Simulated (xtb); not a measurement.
xtb input (GFN2-xTB):

```bash
xtb mol.xyz --gfn 2 --ohess tight --chrg -1 --uhf 1
```
mol.xyz:
```
8

B     -0.80089408     0.09426403    -0.03888535
N      0.82484568    -0.09001338     0.04440578
H     -1.22530483    -0.63243491    -0.84992766
H     -0.96478194     1.24374121    -0.29379279
H     -1.23816953    -0.15760325     1.09210858
H      0.99464252    -1.04056405     0.26873552
H      1.21189307     0.56463781     0.68401330
H      1.18211488     0.04232093    -0.87996843
```

End of the output (one N–H bond of this radical anion breaks during the optimisation, so the values belong to BH3NH2 with a loosely bound H, overall charge −1, not to intact H3B–NH3):

```
   ------------------------------------------------------------------------

         :::::::::::::::::::::::::::::::::::::::::::::::::::::
         ::                  THERMODYNAMIC                  ::
         :::::::::::::::::::::::::::::::::::::::::::::::::::::
         :: total free energy          -7.280212200900 Eh   ::
         ::.................................................::
         :: total energy               -7.311127112480 Eh   ::
         :: zero point energy           0.055193804944 Eh   ::
         :: G(RRHO) w/o ZPVE           -0.024278893363 Eh   ::
         :: G(RRHO) contrib.            0.030914911580 Eh   ::
         :::::::::::::::::::::::::::::::::::::::::::::::::::::

optimized geometry written to: xtbopt.xyz

           -------------------------------------------------
          | TOTAL ENERGY               -7.311127112480 Eh   |
          | TOTAL ENTHALPY             -7.250188218951 Eh   |
          | TOTAL FREE ENERGY          -7.280212200900 Eh   |
          | GRADIENT NORM               0.000297460927 Eh/α |
          | HOMO-LUMO GAP              10.227559049827 eV   |
           -------------------------------------------------
Note: The following floating-point exceptions are signalling: IEEE_UNDERFLOW_FLAG IEEE_DENORMAL
normal termination of xtb

------------------------------------------------------------------------
------------------------------------------------------------------------
 total:
 SCF:
 ANC optimizer:
 analytical hessian:
```
